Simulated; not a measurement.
Results of a calculation; reference values are marked as such.
Gd+, 63 electrons, occupied as [Xe] 4f7 5d1 6s1.

Code: a radial shooting solver on a logarithmic mesh with Libxc functionals. Model: Dirac Kohn-Sham, PBE, spin-unpolarised, spherical densities, finite nucleus; open shells fill j = l - 1/2 first; Fermi nuclear charge, rms radius 5.1569 fm.

Energy parts (eV):
part                      energy
total                 -306919.23
kinetic                334640.27
electron-nucleus      -753549.48
Hartree                118783.50
exchange-correlation    -6793.53

Orbitals (lengths in bohr, moments of r in powers of bohr; <r^-3> diverges for s and p1/2):
orbital  occ.  eigenvalue (eV)  <r^-3>      <r^4>
1s1/2       2        -50048.18       -  1.141e-06
2s1/2       2        -8264.491       -  0.0001809
2p1/2       2        -7848.336       -  0.0001119
2p3/2       4        -7152.494    9903  0.0001470
3s1/2       2        -1836.633       -   0.007029
3p1/2       2        -1656.162       -   0.006391
3p3/2       4        -1513.427    2099   0.007836
3d3/2       4        -1201.622   352.6   0.005675
3d5/2       6        -1170.526   313.5   0.006044
4s1/2       2        -374.7498       -     0.1733
4p1/2       2        -304.4691       -     0.1973
4p3/2       4        -272.7171   468.0     0.2416
4d3/2       4        -156.8989   66.76     0.3458
4d5/2       6        -151.1593   58.52     0.3693
5s1/2       2         -55.8427       -      5.944
5p1/2       2         -36.5334       -      9.990
5p3/2       4         -32.1896   63.04      12.85
4f5/2       6         -15.1623   8.235      2.715
4f7/2       1         -14.4097   7.933      2.943
6s1/2       1          -9.2416       -      343.2
5d3/2       1          -8.5298   3.733      111.2
5d5/2       0          -8.2194   3.181      123.3
6p1/2       0          -5.9911       -      812.5
6p3/2       0          -5.5993   5.801      984.7

The highest occupied level is 5d3/2 at -8.530 eV. The density falls to 0.001 e/bohr^3 at r = 4.59 bohr.

Timing: the run behind this took 0.19 s (wall time) on one thread of Arm Neoverse V2. The host was shared, so the time is rough.
